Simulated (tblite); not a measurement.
Isomers of C5H8F4O. Computed values, GFN2-xTB/tblite, gas phase, harmonic and unscaled. The method is semi-empirical: single wavenumbers can be off by several per cent or more. One conformer each.

Electronic energies: GFN2-xTB at the same geometries; isomer energies are rough at this level and their order can be wrong.

```tsv
SMILES	electronic energy, lowest = 0 (kcal/mol)
C[C@@H](F)OCCC(F)(F)F	0.0
CCOC[C@H](F)C(F)(F)F	15.3
CCO[C@@H](F)CC(F)(F)F	2.0
FCCCOCC(F)(F)F	11.1
CC(C)O[C@H](F)C(F)(F)F	8.4
```

Question: How do GFN2-xTB zero-point energies change the relative energies?

Answer: 
| SMILES | ZPE (kcal/mol) | of it from modes above 1550 cm⁻¹ | electronic (kcal/mol) | with ZPE, lowest = 0 (kcal/mol) | lowest mode (cm⁻¹) | rings |
| --- | --- | --- | --- | --- | --- | --- |
| C[C@@H](F)OCCC(F)(F)F | 81.3 | 34.1 | 0.0 | 0.0 | 31 | 0 |
| CCO[C@@H](F)CC(F)(F)F | 81.1 | 34.0 | 2.0 | 1.8 | 24 | 0 |
| CC(C)O[C@H](F)C(F)(F)F | 81.1 | 34.3 | 8.4 | 8.1 | 25 | 0 |
| FCCCOCC(F)(F)F | 81.5 | 33.8 | 11.1 | 11.3 | 27 | 0 |
| CCOC[C@H](F)C(F)(F)F | 81.2 | 33.9 | 15.3 | 15.2 | 23 | 0 |

The zero-point energies span 0.4 kcal/mol, from `CC(C)O[C@H](F)C(F)(F)F` to `FCCCOCC(F)(F)F`. The order is unchanged.

Question: What do entropy and thermal enthalpy add at 298.15 K and 1 bar (rigid rotor, harmonic oscillator, one conformer each)?

Answer: 
```json
{"SMILES": "C[C@@H](F)OCCC(F)(F)F", "point group": "C1", "symmetry number": "1", "S (cal/(mol K))": "105.3", "H − H(0) (kcal/mol)": "7.37", "ZPE + H − H(0) − TS (kcal/mol)": "57.3"}
{"SMILES": "CC(C)O[C@H](F)C(F)(F)F", "point group": "C1", "symmetry number": "1", "S (cal/(mol K))": "106.7", "H − H(0) (kcal/mol)": "7.64", "ZPE + H − H(0) − TS (kcal/mol)": "56.9"}
{"SMILES": "FCCCOCC(F)(F)F", "point group": "C1", "symmetry number": "1", "S (cal/(mol K))": "107.1", "H − H(0) (kcal/mol)": "7.39", "ZPE + H − H(0) − TS (kcal/mol)": "57.0"}
```

Not tabulated: `CCO[C@@H](F)CC(F)(F)F` (lowest mode only 24 cm⁻¹); `CCOC[C@H](F)C(F)(F)F` (lowest mode only 23 cm⁻¹).

Time and hardware: 5 timed runs behind this (GFN2-xTB harmonic vibrations; inputs of 18 atoms) took 0.49 to 1.9 s of wall time each (median 1.7 s), on one thread of Arm Neoverse V2 or Intel Xeon at 2.5 GHz. The hosts were shared with other jobs, which can slow a run.
